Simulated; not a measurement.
Level of theory: r2SCAN-D4/def2-TZVP. No frequencies were computed at this level.

Input:
```yaml
crystal:
  periodic: [false, false, false]
  atoms:
    - { symbol: C, position_ang: [-1.136271, -0.179637, 0.221868] }
    - { symbol: Si, position_ang: [0.704851, -0.334398, -0.216638] }
    - { symbol: O, position_ang: [1.534154, 1.004929, 0.197154] }
    - { symbol: H, position_ang: [-1.624875, 0.607495, -0.348346] }
    - { symbol: H, position_ang: [-1.666964, -1.103422, 0.01554] }
    - { symbol: H, position_ang: [-1.274432, 0.047413, 1.275935] }
    - { symbol: H, position_ang: [1.382439, -1.344566, 0.584147] }
    - { symbol: H, position_ang: [0.825526, -0.574055, -1.659372] }
    - { symbol: H, position_ang: [1.255572, 1.87624, -0.070289] }
basis:
  gaussian: { orbitals: def2-tzvp }
hamiltonian:
  xc: r2scan
  dispersion: d4
relax:
  max_steps: 150
```

Output:

```
Functional definition: r2SCAN
847 factors; their error is unknown
mean field evaluation 1: about -11049.1976 eV, gradient 7.6e1 eV
mean field evaluation 2: about -11033.0704 eV, gradient 1.1e2 eV
mean field evaluation 4: about -11059.8952 eV, gradient 7.3e0 eV
mean field evaluation 8: about -11060.0192 eV, gradient 4.7e-2 eV
mean field evaluation 16: about -11060.0016 eV, gradient 2.5e-5 eV
mean field -11060.00159806 eV, -406.4475619903 hartree, gradient 2.4e-5 eV, S^2 0.000000; 0 other end points of the search recorded, 0 dependent functions left out
reference -11060.00160947 eV, -406.4475624096 hartree; 17, 17 occupied and 118, 118 virtual orbitals, 847 factors
relax step   1: F+E_penalty+E_count = -11060.03297236 eV  Δ(F+E_penalty+E_count) = +0.000e0 eV  max|allowed force component| = 1.042e0 eV/Å  Δτ_max = 0.0000 Å  (27 SCF iters, accepted)
these checks for a lower state are left out or cut short: starts, cluster_reference, orbital_swaps, neighbouring_geometries, increment
847 factors; their error is unknown
mean field -11060.04985198 eV, -406.4493352893 hartree, gradient 1.3e-5 eV, S^2 0.000000; 0 other end points of the search recorded, 0 dependent functions left out
reference -11060.04986343 eV, -406.4493357100 hartree; 17, 17 occupied and 118, 118 virtual orbitals, 847 factors
relax step   2: F+E_penalty+E_count = -11060.08125796 eV  Δ(F+E_penalty+E_count) = -4.829e-2 eV  max|allowed force component| = 4.987e-1 eV/Å  Δτ_max = 0.0552 Å  (31 SCF iters, accepted)
these checks for a lower state are left out or cut short: starts, cluster_reference, orbital_swaps, neighbouring_geometries, increment
847 factors; their error is unknown
mean field -11060.05748426 eV, -406.4496157702 hartree, gradient 1.2e-5 eV, S^2 0.000000; 0 other end points of the search recorded, 0 dependent functions left out
reference -11060.05749570 eV, -406.4496161909 hartree; 17, 17 occupied and 118, 118 virtual orbitals, 847 factors
relax step   3: F+E_penalty+E_count = -11060.08892444 eV  Δ(F+E_penalty+E_count) = -7.666e-3 eV  max|allowed force component| = 1.587e-1 eV/Å  Δτ_max = 0.0261 Å  (31 SCF iters, accepted)
these checks for a lower state are left out or cut short: starts, cluster_reference, orbital_swaps, neighbouring_geometries, increment
847 factors; their error is unknown
mean field evaluation 32: about -11060.0603 eV, gradient 2.4e0 eV
mean field -11060.05847499 eV, -406.4496521791 hartree, gradient 1.4e-5 eV, S^2 0.000000; 0 other end points of the search recorded, 0 dependent functions left out
reference -11060.05848641 eV, -406.4496525987 hartree; 17, 17 occupied and 118, 118 virtual orbitals, 847 factors
relax step   4: F+E_penalty+E_count = -11060.08990204 eV  Δ(F+E_penalty+E_count) = -9.776e-4 eV  max|allowed force component| = 3.696e-1 eV/Å  Δτ_max = 0.0440 Å  (30 SCF iters, accepted)
these checks for a lower state are left out or cut short: starts, cluster_reference, orbital_swaps, neighbouring_geometries, increment
847 factors; their error is unknown
mean field -11060.06202122 eV, -406.4497825007 hartree, gradient 1.3e-5 eV, S^2 0.000000; 0 other end points of the search recorded, 0 dependent functions left out
reference -11060.06203266 eV, -406.4497829208 hartree; 17, 17 occupied and 118, 118 virtual orbitals, 847 factors
relax step   5: F+E_penalty+E_count = -11060.09344135 eV  Δ(F+E_penalty+E_count) = -3.539e-3 eV  max|allowed force component| = 4.419e-2 eV/Å  Δτ_max = 0.0251 Å  (32 SCF iters, accepted)
these checks for a lower state are left out or cut short: starts, cluster_reference, orbital_swaps, neighbouring_geometries, increment
847 factors; their error is unknown
mean field -11060.06244561 eV, -406.4497980967 hartree, gradient 1.3e-5 eV, S^2 0.000000; 0 other end points of the search recorded, 0 dependent functions left out
reference -11060.06245705 eV, -406.4497985171 hartree; 17, 17 occupied and 118, 118 virtual orbitals, 847 factors
relax step   6: F+E_penalty+E_count = -11060.09386385 eV  Δ(F+E_penalty+E_count) = -4.225e-4 eV  max|allowed force component| = 5.450e-2 eV/Å  Δτ_max = 0.0161 Å  (30 SCF iters, accepted)
these checks for a lower state are left out or cut short: starts, cluster_reference, orbital_swaps, neighbouring_geometries, increment
847 factors; their error is unknown
mean field -11060.06308660 eV, -406.4498216527 hartree, gradient 1.5e-5 eV, S^2 0.000000; 0 other end points of the search recorded, 0 dependent functions left out
reference -11060.06309805 eV, -406.4498220735 hartree; 17, 17 occupied and 118, 118 virtual orbitals, 847 factors
relax step   7: F+E_penalty+E_count = -11060.09449968 eV  Δ(F+E_penalty+E_count) = -6.358e-4 eV  max|allowed force component| = 1.193e-2 eV/Å  Δτ_max = 0.0373 Å  (29 SCF iters, accepted)
these checks for a lower state are left out or cut short: starts, cluster_reference, orbital_swaps, neighbouring_geometries, increment
847 factors; their error is unknown
mean field evaluation 64: about -11060.0633 eV, gradient 3.5e-3 eV
mean field -11060.06330454 eV, -406.4498296619 hartree, gradient 1.4e-5 eV, S^2 0.000000; 0 other end points of the search recorded, 0 dependent functions left out
reference -11060.06331600 eV, -406.4498300828 hartree; 17, 17 occupied and 118, 118 virtual orbitals, 847 factors
relax step   8: F+E_penalty+E_count = -11060.09471267 eV  Δ(F+E_penalty+E_count) = -2.130e-4 eV  max|allowed force component| = 4.729e-3 eV/Å  Δτ_max = 0.0268 Å  (31 SCF iters, accepted)
these checks for a lower state are left out or cut short: starts, cluster_reference, orbital_swaps, neighbouring_geometries, increment
847 factors; their error is unknown
mean field -11060.06335648 eV, -406.4498315704 hartree, gradient 1.4e-5 eV, S^2 0.000000; 0 other end points of the search recorded, 0 dependent functions left out
reference -11060.06336794 eV, -406.4498319915 hartree; 17, 17 occupied and 118, 118 virtual orbitals, 847 factors
relax step   9: F+E_penalty+E_count = -11060.09475986 eV  Δ(F+E_penalty+E_count) = -4.719e-5 eV  max|allowed force component| = 2.803e-2 eV/Å  Δτ_max = 0.0218 Å  (31 SCF iters, accepted)
these checks for a lower state are left out or cut short: starts, cluster_reference, orbital_swaps, neighbouring_geometries, increment
847 factors; their error is unknown
mean field -11060.06337113 eV, -406.4498321089 hartree, gradient 1.3e-5 eV, S^2 0.000000; 0 other end points of the search recorded, 0 dependent functions left out
reference -11060.06338259 eV, -406.4498325300 hartree; 17, 17 occupied and 118, 118 virtual orbitals, 847 factors
relax step  10: F+E_penalty+E_count = -11060.09477323 eV  Δ(F+E_penalty+E_count) = -1.337e-5 eV  max|allowed force component| = 1.226e-2 eV/Å  Δτ_max = 0.0026 Å  (31 SCF iters, accepted)
these checks for a lower state are left out or cut short: starts, cluster_reference, orbital_swaps, neighbouring_geometries, increment
847 factors; their error is unknown
mean field -11060.06337589 eV, -406.4498322837 hartree, gradient 1.3e-5 eV, S^2 0.000000; 0 other end points of the search recorded, 0 dependent functions left out
reference -11060.06338735 eV, -406.4498327048 hartree; 17, 17 occupied and 118, 118 virtual orbitals, 847 factors
relax step  11: F+E_penalty+E_count = -11060.09477792 eV  Δ(F+E_penalty+E_count) = -4.684e-6 eV  max|allowed force component| = 6.410e-4 eV/Å  Δτ_max = 0.0014 Å  (32 SCF iters, accepted)
847 factors; their error is unknown
mean field evaluation 96: about -11060.0808 eV, gradient 2.6e-1 eV
mean field -11060.06337589 eV, -406.4498322837 hartree, gradient 5.7e-5 eV, S^2 0.000000; 1 other end points of the search recorded, 0 dependent functions left out
reference -11060.06338735 eV, -406.4498327047 hartree; 17, 17 occupied and 118, 118 virtual orbitals, 847 factors
Total energy: -11060.09478938 eV, -406.4509867081 hartree
Atom 0 at    -1.134035    -0.189973     0.234826 Å, force    -0.000154     0.000391    -0.000027 eV/Å
Atom 1 at     0.680585    -0.292327    -0.175416 Å, force    -0.000195    -0.000144    -0.000318 eV/Å
Atom 2 at     1.509933     1.067282     0.268528 Å, force     0.000641    -0.000036     0.000504 eV/Å
Atom 3 at    -1.624677     0.618864    -0.313566 Å, force    -0.000036    -0.000307     0.000050 eV/Å
Atom 4 at    -1.639033    -1.123087    -0.032064 Å, force    -0.000333    -0.000242     0.000102 eV/Å
Atom 5 at    -1.286375    -0.016621     1.302882 Å, force    -0.000034    -0.000017    -0.000005 eV/Å
Atom 6 at     1.323224    -1.394739     0.578648 Å, force     0.000063     0.000039     0.000038 eV/Å
Atom 7 at     0.831598    -0.541870    -1.637973 Å, force     0.000171     0.000177    -0.000014 eV/Å
Atom 8 at     1.338780     1.872469    -0.225866 Å, force    -0.000125     0.000140    -0.000329 eV/Å
Dipole moment:    -0.273587     0.177399    -0.148919 e Å
```

Cost: about 60 core-seconds (a rough figure).
